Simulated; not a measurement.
The numbers below are computed, except where a source is named.
Q: All-electron atom: Bh3+ in [Rn] 5f14 6d4. Code: a radial shooting solver on a logarithmic mesh with Libxc functionals. Model: scalar-relativistic Kohn-Sham, OLYP, spin-polarised, spherical densities, finite nucleus; open shells are filled with parallel spins first (spin-orbit coupling, left out, can overturn this in heavy ions); Fermi nuclear charge, rms radius 5.97 fm (estimated from 0.836 A^(1/3) + 0.57 fm). Some entries of the table are withheld. Estimate them.

| orbital | occ. | eigenvalue (eV) | <r^2> (bohr^2) |
|---|---|---|---|
| 1s down | 1 | -169871.9 | 0.0001650 |
| 1s up | 1 | -169871.8 | 0.0001650 |
| 2s up | 1 | -33854.85 | 0.002413 |
| 2s down | 1 | -33854.73 | 0.002413 |
| 2p up | 3 | -26251.16 | 0.002397 |
| 2p down | 3 | -26251.05 | 0.002397 |
| 3s up | 1 | -8974.007 | 0.01559 |
| 3s down | 1 | -8973.964 | 0.01559 |
| 3p up | 3 | -6929.702 | 0.01807 |
| 3p down | 3 | -6929.658 | 0.01807 |
| 3d up | 5 | -5564.091 | 0.01532 |
| 3d down | 5 | -5564.009 | 0.01532 |
| 4s up | 1 | -2511.394 | 0.06993 |
| 4s down | 1 | -2511.303 | 0.06993 |
| 4p up | 3 | -1848.127 | 0.08626 |
| 4p down | 3 | -1848.042 | 0.08626 |
| 4d up | 5 | -1327.714 | 0.09297 |
| 4d down | 5 | -1327.611 | 0.09296 |
| 4f up | 7 | -825.7908 | 0.08530 |
| 4f down | 7 | -825.6943 | 0.08530 |
| 5s up | 1 | -637.7099 | 0.2753 |
| 5s down | 1 | -637.4902 | 0.2753 |
| 5p up | 3 | -419.9888 | 0.3636 |
| 5p down | 3 | -419.8153 | 0.3636 |
| 5d up | 5 | -235.0200 | 0.4768 |
| 5d down | 5 | -234.8711 | 0.4763 |
| 6s up | 1 | -126.9533 | (1) |
| 6s down | 1 | -125.9612 | (2) |
| 6p up | 3 | (3) | 1.957 |
| 6p down | 3 | (4) | 1.918 |
| 5f up | 7 | -65.5548 | 0.8122 |
| 5f down | 7 | -65.0894 | 0.7957 |
| 6d up | 4 | -31.9547 | 4.004 |
| 6d down | 0 | -29.2245 | 4.349 |

A: 
(1) 6s up <r^2> (bohr^2): 1.236
(2) 6s down <r^2> (bohr^2): 1.217
(3) 6p up eigenvalue (eV): -73.2488
(4) 6p down eigenvalue (eV): -71.0561

The calculation behind this needed 0.34 s (wall time) on one thread (processor not recorded).
